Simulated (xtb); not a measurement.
xtb input (GFN1-xTB):

```bash
xtb mol.xyz --gfn 1 --sp --chrg 0 --uhf 1
```
mol.xyz:
```
10

N     -2.18230075    -0.65172198    -0.41537800
C     -0.89784283    -0.32493477    -0.17829568
C     -0.55492818     1.05351711     0.05322715
S      1.11088569     1.06180589     0.30656199
C      1.35783615    -0.68112869     0.11687512
C      0.17296603    -1.28395945    -0.14109161
H     -2.86381256     0.08993175    -0.42195138
H     -2.47899925    -1.59746216    -0.58352535
H      2.32568961    -1.15285802     0.20197713
H      0.05086936    -2.34741712    -0.29813606
```

End of the output:

```
         :::::::::::::::::::::::::::::::::::::::::::::::::::::
         ::                     SUMMARY                     ::
         :::::::::::::::::::::::::::::::::::::::::::::::::::::
         :: total energy             -17.384374524197 Eh    ::
         :: gradient norm              0.027292530188 Eh/a0 ::
         :: HOMO-LUMO gap              3.236770030089 eV    ::
         ::.................................................::
         :: SCC energy               -17.591822827785 Eh    ::
         :: -> electrostatic           0.017129274552 Eh    ::
         :: repulsion energy           0.211608354229 Eh    ::
         :: dispersion energy         -0.004160050641 Eh    ::
         :: halogen bond corr.         0.000000000000 Eh    ::
         :: add. restraining           0.000000000000 Eh    ::
         :: total charge               0.000000000000 e     ::
         :::::::::::::::::::::::::::::::::::::::::::::::::::::

           -------------------------------------------------
          |                Property Printout                |
           -------------------------------------------------

    * Orbital Energies and Occupations

         #    Occupation            Energy/Eh            Energy/eV
      -------------------------------------------------------------
         1        2.0000           -0.8682861             -23.6273
       ...           ...                  ...                  ...
         4        2.0000           -0.6253748             -17.0173
         5        2.0000           -0.6118907             -16.6504
         6        2.0000           -0.5845511             -15.9064
         7        2.0000           -0.5713294             -15.5467
         8        2.0000           -0.5412323             -14.7277
         9        2.0000           -0.5133597             -13.9692
        10        2.0000           -0.5056500             -13.7594
        11        2.0000           -0.4821983             -13.1213
        12        2.0000           -0.4637439             -12.6191
Note: The following floating-point exceptions are signalling: IEEE_DENORMAL
normal termination of xtb
        13        2.0000           -0.4518699             -12.2960
        14        2.0000           -0.4079664             -11.1013
        15        1.9544           -0.3631662              -9.8823
        16        1.0456           -0.3573859              -9.7250 (HOMO)
        17                         -0.2384367              -6.4882 (LUMO)
        18                         -0.1758462              -4.7850
        19                         -0.1645180              -4.4768
        20                         -0.1418727              -3.8606
        21                         -0.1048128              -2.8521
        22                         -0.0969300              -2.6376
        23                         -0.0822060              -2.2369
        24                         -0.0690102              -1.8779
        25                         -0.0153339              -0.4173
        26                         -0.0045493              -0.1238
        27                          0.0100542               0.2736
       ...                                ...                  ...
        37                          0.6638826              18.0652
      -------------------------------------------------------------
                  HL-Gap            0.1189491 Eh            3.2368 eV
             Fermi-level           -0.3290937 Eh           -8.9551 eV

  Mulliken/CM5 charges         n(s)   n(p)   n(d)
     1N    -0.36072 -0.81781   1.413  3.947  0.000
     2C     0.17882  0.24263   1.067  2.755  0.000
     3C    -0.22801 -0.20890   1.381  2.847  0.000
     4S    -0.01597 -0.05118   1.915  4.056  0.045
     5C     0.01488 -0.02476   1.076  2.909  0.000
     6C    -0.10601 -0.15250   1.056  3.050  0.000
     7H     0.22769  0.41880   0.772  0.000  0.000
     8H     0.22696  0.41800   0.773  0.000  0.000
     9H     0.03250  0.08841   0.967  0.000  0.000
    10H     0.02986  0.08732   0.970  0.000  0.000

Wiberg/Mayer (AO) data.
largest (>0.10) Wiberg bond orders for each atom

 ---------------------------------------------------------------------------
     #   Z sym  total        # sym  WBO       # sym  WBO       # sym  WBO
 ---------------------------------------------------------------------------
     1   7 N    3.288 --     2 C    1.281     8 H    0.921     7 H    0.916
     2   6 C    3.838 --     1 N    1.281     3 C    1.256     6 C    1.196
     3   6 C    2.919 --     4 S    1.418     2 C    1.256     5 C    0.111
     4  16 S    2.632 --     3 C    1.418     5 C    1.058
     5   6 C    3.939 --     6 C    1.683     4 S    1.058     9 H    0.978
                             3 C    0.111
     6   6 C    3.981 --     5 C    1.683     2 C    1.196    10 H    0.969
     7   1 H    0.967 --     1 N    0.916
     8   1 H    0.953 --     1 N    0.921
     9   1 H    1.004 --     5 C    0.978
    10   1 H    0.998 --     6 C    0.969
 ---------------------------------------------------------------------------

Topologies differ in total number of bonds
Writing topology from bond orders to xtbtopo.mol

 dipole moment from electron density (au)
     X       Y       Z
  -0.6384  -1.4969  -0.2917  total (Debye):    4.202

           -------------------------------------------------
          | TOTAL ENERGY              -17.384374524197 Eh   |
          | GRADIENT NORM               0.027292530188 Eh/α |
          | HOMO-LUMO GAP               3.236770030089 eV   |
           -------------------------------------------------

------------------------------------------------------------------------
------------------------------------------------------------------------
 total:
 SCF:
```
